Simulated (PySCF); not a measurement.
**Nuclear repulsion and electron count by hand**

System: F4Sn (SMILES [F][Sn]([F])([F])[F]), singlet, geometry from GFN2-xTB (such geometries of metal compounds can be far from the true shape) (all electrons, no relativity). Level: REVPBE/STO-3G (PySCF). Sums are taken with unrounded values, so a last digit can differ.

Coordinates (Å):

```
atom         x         y         z
----  --------  --------  --------
F1    -0.95584  -1.49040  -0.73173
Sn2    0.00000   0.00000   0.00000
F3    -1.14423   1.53611   0.03789
F4     0.56746  -0.41770   1.78153
F5     1.53261   0.37199  -1.08769
```

Problem. Work out the nuclear repulsion energy and the numbers of alpha and beta electrons.

Solution. In atomic units each pair adds Z_i Z_j / r_ij, with r in bohr (1 bohr = 0.529177 Å).
| pair | r (Å) | r (bohr) | Z_i Z_j | term (Eh) |
|---|---|---|---|---|
| F1-Sn2 | 1.9158 | 3.6204 | 450 | 124.2968 |
| F1-F3 | 3.1285 | 5.9120 | 81 | 13.7009 |
| F1-F4 | 3.1285 | 5.9120 | 81 | 13.7009 |
| F1-F5 | 3.1285 | 5.9120 | 81 | 13.7009 |
| Sn2-F3 | 1.9158 | 3.6204 | 450 | 124.2968 |
| Sn2-F4 | 1.9158 | 3.6204 | 450 | 124.2968 |
| Sn2-F5 | 1.9158 | 3.6204 | 450 | 124.2968 |
| F3-F4 | 3.1285 | 5.9120 | 81 | 13.7009 |
| F3-F5 | 3.1285 | 5.9120 | 81 | 13.7009 |
| F4-F5 | 3.1285 | 5.9120 | 81 | 13.7009 |
The sum is 579.3924 Eh; PySCF gives 579.3924 Eh. The atomic numbers add up to 86, so at charge +0 there are 86 electrons; multiplicity 1 means 0 unpaired, so 43 alpha and 43 beta.
